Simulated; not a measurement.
Reactions of C$_{2}$H$_{7}$NSe, SMILES `C[Se]CN`.

Isolated molecules relaxed with PBE0-D4/def2-TZVP; ΔE leaves out vibrations. CCSD(T)/CBS is the MP2 limit (def2-TZVPP, def2-QZVPP) plus CCSD(T) − MP2 in def2-TZVPP, frozen cores. This one scheme is used for every species. def2 core potentials past Kr. For Ga, Se, Sn outer-core shells are correlated without core-valence functions, which leaves a few kJ/mol of doubt a bond. Scalar relativity is left out up to krypton. Each species was taken in one conformer, which may not be the lowest.

Task: Order these by ΔE at CCSD(T)/CBS, lowest first. (Best estimate.)
A. `C[Se]CN` + `[SiH3][SeH]` → `C[Se][Se][SiH3]` + CH₃NH₂
B. `C[Se]CN` + `O[SiH2]F` → `C[Se][SiH](O)F` + CH₃NH₂
C. `C[Se]CN` + `N[CH2][SnH3]` → `CN[CH2][SnH3]` + `NC[SeH]`
D. `C[Se]CN` + `[F][Ga]([SiH3])[Cl]` → `C[SiH2][Ga]([F])[Cl]` + `NC[SeH]`
E. `C[Se]CN` + `B1C=N1` → `NCB1C=N1` + `C[SeH]`
F. `C[Se]CN` + `N[SiH3]` → `NCN[SiH3]` + `C[SeH]`

Result: B (-93.2 kJ/mol), A (-44.6 kJ/mol), D (-29.4 kJ/mol), E (-21.0 kJ/mol), F (+29.5 kJ/mol), C (+37.7 kJ/mol).

Largest T1 diagnostic: 0.013, for `[F][Ga]([SiH3])[Cl]`.

Wall times of runs on species here (5 to 13 atoms): PBE0-D4/def2-TZVPP single point (16 runs), 0.6 to 7 s each; CCSD(T)/def2-QZVPP single point (2 runs), 49 s to 6 min each. They ran on 2 to 4 threads of various AMD EPYC, Arm Neoverse and Intel Xeon processors (where recorded). Some hosts were shared with other jobs. The program was a development build.
